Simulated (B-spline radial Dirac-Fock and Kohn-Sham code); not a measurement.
**Form factor and incoherent scattering function of Np¹²⁺**

System: Np¹²⁺, [Xe] 4f14 5d10 6s2 6p1.

Model: relativistic Hartree-Fock (Dirac-Fock) wave functions, averaged over the configuration. Program: a radial atomic solver. f₀ is the Fourier transform of the spherical electron density, S the Waller-Hartree incoherent function, and s = sin θ/λ. The electron scattering factor follows from the Mott-Bethe formula f_e = 0.023934 Å⁻¹·(Z − f₀)/s².

| s (Å⁻¹) | f₀ | S | f_e (Å) |
| --- | --- | --- | --- |
| 0 | 81.000 | 0.000 | – |
| 0.05 | 80.579 | 0.415 | 118.917 |
| 0.1 | 79.349 | 1.579 | 32.671 |
| 0.15 | 77.411 | 3.283 | 16.583 |
| 0.2 | 74.906 | 5.275 | 10.826 |
| 0.25 | 72.002 | 7.350 | 8.041 |
| 0.3 | 68.861 | 9.385 | 6.419 |
| 0.35 | 65.629 | 11.340 | 5.348 |
| 0.4 | 62.418 | 13.223 | 4.575 |
| 0.45 | 59.309 | 15.054 | 3.982 |
| 0.5 | 56.353 | 16.848 | 3.508 |
| 0.6 | 50.983 | 20.326 | 2.793 |
| 0.7 | 46.348 | 23.631 | 2.279 |
| 0.8 | 42.366 | 26.749 | 1.894 |
| 0.9 | 38.927 | 29.676 | 1.598 |
| 1 | 35.921 | 32.381 | 1.366 |
| 1.1 | 33.252 | 34.833 | 1.182 |
| 1.2 | 30.844 | 37.027 | 1.033 |
| 1.4 | 26.632 | 40.782 | 0.810 |
| 1.6 | 23.106 | 43.993 | 0.653 |
| 1.8 | 20.240 | 46.888 | 0.537 |
| 2 | 18.006 | 49.555 | 0.449 |
| 2.5 | 14.515 | 55.413 | 0.301 |
| 3 | 12.453 | 60.071 | 0.214 |
| 3.5 | 10.680 | 63.536 | 0.161 |
| 4 | 9.015 | 66.118 | 0.126 |
| 5 | 6.514 | 69.785 | 0.083 |
| 6 | 5.214 | 72.333 | 0.058 |

f₀ starts at the number of electrons, 81, and has fallen to half at s ≈ 0.85 Å⁻¹. The sum of ⟨r²⟩ over the electrons is 23.03 bohr². For an ion f_e diverges as s goes to zero, because of the net charge.

Values without a named source are computed, but for edge energies of neutral atoms, which are taken from tables.
